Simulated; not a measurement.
Dispersion coefficients C6 (hartree bohr^6) between ground-configuration atoms and ions, from the Casimir-Polder integral (3/pi) of alpha_A(iw) alpha_B(iw). All-electron calculation, scalar-relativistic Kohn-Sham, LDA (Slater exchange, Perdew-Wang correlation), spin-polarised, spherical densities, finite nucleus; open shells are filled with parallel spins first (spin-orbit coupling, left out, can overturn this in heavy ions); Fermi nuclear charge, rms radius of each element as measured or else 0.836 A^(1/3) + 0.57 fm. Program: a radial shooting solver on a logarithmic mesh with Libxc functionals. Response by self-consistent Sternheimer equations with the Hartree and adiabatic LDA kernel, the relativistic mass of each level held fixed and spin-orbit coupling left out. For heavy and open-shell atoms this level of theory can miss by tens of per cent.

C6     Bh3+     Ge    Sc+    Sg+    Co+      O     At
Bh3+  75.20
Ge    144.9  381.3
Sc+   125.4  355.4  344.9
Sg+   159.4  370.2  333.4  377.8
Co+   52.01  114.4  102.5  119.0  37.94
O     36.33  76.18  66.55  81.19  26.01  18.14
At    183.0  434.4  391.7  440.0  138.0  94.04  513.6

Static polarisabilities (bohr^3): Bh3+ ([Rn] 5f14 6d4) 10.63, Ge ([Ar] 3d10 4s2 4p2) 44.39, Sc+ ([Ar] 3d1 4s1) 52.78, Sg+ ([Rn] 5f14 6d3 7s2) 34.99, Co+ ([Ar] 3d8) 10.58, O ([He] 2s2 2p4) 5.999, At ([Hg] 6p5) 41.44. The combination rule 2 Ca Cb / ((alpha_b/alpha_a) Ca + (alpha_a/alpha_b) Cb) gives 62.96 for Sc+-O, against 66.55 from the integral.

Timing: 7 timed runs behind this needed 0.55 to 4.5 s of wall time each (median 1.7 s), on one thread (processor not recorded).
